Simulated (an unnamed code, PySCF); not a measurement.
C3H7O2, SMILES COCC[O], multiplicity 2. Atoms are numbered in the order given.

```xyz
12

C      1.9926     0.3744     0.0268
O      1.1291    -0.6350    -0.4274
C     -0.1856    -0.2156    -0.6795
C     -1.0212    -0.0800     0.6127
O     -2.2948     0.3182     0.4058
H      2.0582     1.2133    -0.6946
H      1.6861     0.7941     1.0062
H      2.9916    -0.0691     0.1445
H     -0.6512    -0.9860    -1.3138
H     -0.2196     0.7447    -1.2313
H     -0.9315    -0.9991     1.2371
H     -0.5696     0.7312     1.2407
```
Charge 0, spin multiplicity 2.

Coordinates come from a B3LYP-D3(BJ)/def2-SVP optimisation. The isomer is the one that the SMILES or the coordinates give; other isomers of the formula were not compared. Other conformers were not sampled.

Two levels are set side by side: PBE-D3(BJ)/def2-SVP (unnamed code) and B3LYP-D3(BJ)/def2-SVP (unnamed code). Each level has its own optimised geometry; the coordinates shown are those of the second. Frequencies come from the Hessian of PySCF at each geometry. Differences are taken from unrounded values.

```json
[
 {"quantity": "mean bond length (Å)", "B3LYP-D3(BJ)": "1.224"},
 {"quantity": "bond C1–O2 (Å)", "B3LYP-D3(BJ)": "1.404"},
 {"quantity": "bond O2–C3 (Å)", "B3LYP-D3(BJ)": "1.403"},
 {"quantity": "bond C3–C4 (Å)", "B3LYP-D3(BJ)": "1.545"},
 {"quantity": "bond C4–O5 (Å)", "B3LYP-D3(BJ)": "1.350"},
 {"quantity": "bond C1–H6 (Å)", "B3LYP-D3(BJ)": "1.108"},
 {"quantity": "bond C1–H7 (Å)", "B3LYP-D3(BJ)": "1.109"},
 {"quantity": "bond C1–H8 (Å)", "B3LYP-D3(BJ)": "1.099"},
 {"quantity": "bond C3–H9 (Å)", "B3LYP-D3(BJ)": "1.101"},
 {"quantity": "bond C3–H10 (Å)", "B3LYP-D3(BJ)": "1.108"},
 {"quantity": "bond C4–H11 (Å)", "B3LYP-D3(BJ)": "1.115"},
 {"quantity": "bond C4–H12 (Å)", "B3LYP-D3(BJ)": "1.121"},
 {"quantity": "highest harmonic wavenumber (cm⁻¹)", "B3LYP-D3(BJ)": "3127"},
 {"quantity": "mean harmonic wavenumber (cm⁻¹)", "B3LYP-D3(BJ)": "1438"},
 {"quantity": "zero-point energy (kcal/mol)", "B3LYP-D3(BJ)": "61.69"}
]
```

Question: What does PBE-D3(BJ) give, and how far is it from B3LYP-D3(BJ)? (The exact figures need the calculation; the answer reports its results.)

Answer: 
```
quantity                            PBE-D3(BJ)  PBE-D3(BJ) minus B3LYP-D3(BJ)
----------------------------------  ----------  -----------------------------
mean bond length (Å)                     1.232                          0.008
bond C1–O2 (Å)                           1.412                          0.008
bond O2–C3 (Å)                           1.391                         -0.012
bond C3–C4 (Å)                           1.609                          0.064
bond C4–O5 (Å)                           1.325                         -0.025
bond C1–H6 (Å)                           1.115                          0.007
bond C1–H7 (Å)                           1.116                          0.007
bond C1–H8 (Å)                           1.106                          0.007
bond C3–H9 (Å)                           1.107                          0.006
bond C3–H10 (Å)                          1.114                          0.006
bond C4–H11 (Å)                          1.127                          0.012
bond C4–H12 (Å)                          1.131                          0.010
highest harmonic wavenumber (cm⁻¹)        3079                            -48
mean harmonic wavenumber (cm⁻¹)           1399                            -39
zero-point energy (kcal/mol)             60.01                          -1.67
```

GGA bonds tend to be longer and softer than those of functionals with exact exchange. Differences between two approximate levels are no errors against the true value.
